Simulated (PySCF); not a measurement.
C₃H₈GeSi.
Numbering: `[CH3:1][C:2]#[C:3][SiH2:4][GeH3:5]` (hydrogens: H6, H7, H8 on C1; H9, H10 on Si4; H11, H12, H13 on Ge5)

Geometry (PBE0-D3(BJ)/def2-SVP, Å), atoms numbered from 1 in this order:
```
atom  x, y, z in Å
C1     2.9337    0.7567   -0.2356
C2     1.7055    0.0690    0.1139
C3     0.6714   -0.5056    0.4107
Si4   -0.9074   -1.3209    0.8265
Ge5   -2.7102   -0.0060   -0.0101
H6     3.4766    1.0765    0.6674
H7     2.7255    1.6527   -0.8413
H8     3.6011    0.1023   -0.8177
H9    -0.9527   -2.6886    0.2256
H10   -1.0373   -1.4574    2.3097
H11   -4.0669   -0.6561    0.3258
H12   -2.6788    1.4001    0.6171
H13   -2.6093    0.1419   -1.5394
```

Computed with PySCF, TDDFT wB97X-D/def2-SVPD, vertical, gas phase, core orbitals frozen in the response. The wB97X-D/def2-SVPD calculation is non-relativistic and has no spin–orbit coupling, an omission that weighs most on germanium.

Ground-to-excited transition dipoles (e·a0, same axes as the geometry; the sign carries no meaning), for the states with f of 0.002 or more among the lowest 9:

| state | E (hartree) | μx | μy | μz |
| --- | --- | --- | --- | --- |
| S2 | 0.2223 | -0.459 | 0.058 | -0.043 |
| S4 | 0.2567 | 0.004 | -0.267 | 0.147 |
| S5 | 0.2654 | -1.329 | 0.177 | -0.140 |
| S7 | 0.2733 | 0.447 | 0.222 | 0.316 |
| S8 | 0.2746 | 1.450 | 0.063 | -0.102 |
| S9 | 0.2900 | 0.719 | -0.368 | 0.247 |

(1) Work out the oscillator strengths.

(2) What angle do the transition dipoles of S5 and S9 make?

(3) What peak molar absorption coefficient would the strongest computed level give as a lone Gaussian band 0.5 eV wide at half height?

Results:

(1) f = (2/3) ΔE |μ|² with ΔE in hartree (27.2114 eV).

```
state  |μ|² (au)  |μ| (D)      f
   S2      0.216     1.18  0.032
   S4      0.093     0.77  0.016
   S5      1.817     3.43  0.321
   S7      0.349     1.50  0.064
   S8      2.116     3.70  0.387
   S9      0.714     2.15  0.138
```

(2) |cos θ| = |μa·μb| / (|μa| |μb|) = 0.93, so θ ≈ 22° (taken between 0 and 90°, since the signs are arbitrary).

(3) ε(max) = 2.175×10⁸ f / FWHM, with the width in cm⁻¹. S8: 2.175×10⁸ × 0.3874 / 4033 ≈ 21000 L mol⁻¹ cm⁻¹.

All these states lie below the vertical ionisation energy of 9.34 eV (ΔSCF).

The run took 70 s wall on an Arm Neoverse V1 with one thread, on a shared host, and the process peaked at 0.98 GiB of memory.
